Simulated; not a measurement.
Reactions of C$_{2}$H$_{7}$NSi$_{2}$, SMILES `C[SiH2][SiH]1C=N1`.

Isolated molecules relaxed with PBE0-D4/def2-TZVP; ΔE leaves out vibrations. CBS: MP2 limit from def2 TZ/QZ plus the TZ coupled-cluster correction, frozen cores. This one scheme is used for every species. Functionals use def2-TZVPP. B3LYP here is the variant with VWN-RPA as its local correlation; programs differ in this. For Br outer-core shells are correlated without core-valence functions, which leaves a few kJ/mol of doubt a bond. Scalar relativity is left out up to krypton. One conformer a species, not always the lowest.

```csv
reaction,CCSD(T)/CBS(def2) (kcal/mol)
`C[SiH2][SiH]1C=N1` + `CC(F)Cl` → `C[SiH2]C(F)Cl` + `C[SiH]1C=N1`,?
`C[SiH2][SiH]1C=N1` + `C=N` → `N=C[SiH]1C=N1` + `C[SiH3]`,2.4
`C[SiH2][SiH]1C=N1` + `FB[SiH3]` → `F[SiH]1C=N1` + `C[SiH2]B[SiH3]`,5.7
`C[SiH2][SiH]1C=N1` + `CO[SiH](C)Cl` → `C[SiH2][SiH](C)Cl` + `CO[SiH]1C=N1`,5.6
`C[SiH2][SiH]1C=N1` + `N#CCBr` → `BrC[SiH]1C=N1` + `C[SiH2]C#N`,?
`C[SiH2][SiH]1C=N1` + `[SiH3][SiH]1B[SiH2]1` → `C[SiH2][SiH]1B[SiH2]1` + `[SiH3][SiH]1C=N1`,0.2
```

Question: Fill in the missing values. (An estimate is asked.)

Answer: The calculation gave: `C[SiH2][SiH]1C=N1` + `CC(F)Cl` → `C[SiH2]C(F)Cl` + `C[SiH]1C=N1`: -0.5 kcal/mol; `C[SiH2][SiH]1C=N1` + `N#CCBr` → `BrC[SiH]1C=N1` + `C[SiH2]C#N`: -16.5 kcal/mol.

Largest T1 diagnostic: 0.017, for `[SiH3][SiH]1C=N1`.

Wall-clock times of runs on species here (5 to 14 atoms): PBE0-D4/def2-TZVPP single point (19 runs), 0.7 to 5.5 s each on 2 to 4 threads, plus one NVIDIA H100 GPU for one of the runs; PBE0-D4/def2-TZVP vibrational analysis (12 runs), 11 s to 3.4 min each on 2 to 4 threads. They ran on various AMD EPYC, Arm Neoverse and Intel Xeon processors (where recorded). Some hosts and some GPUs were shared with other jobs. The program was a development build.
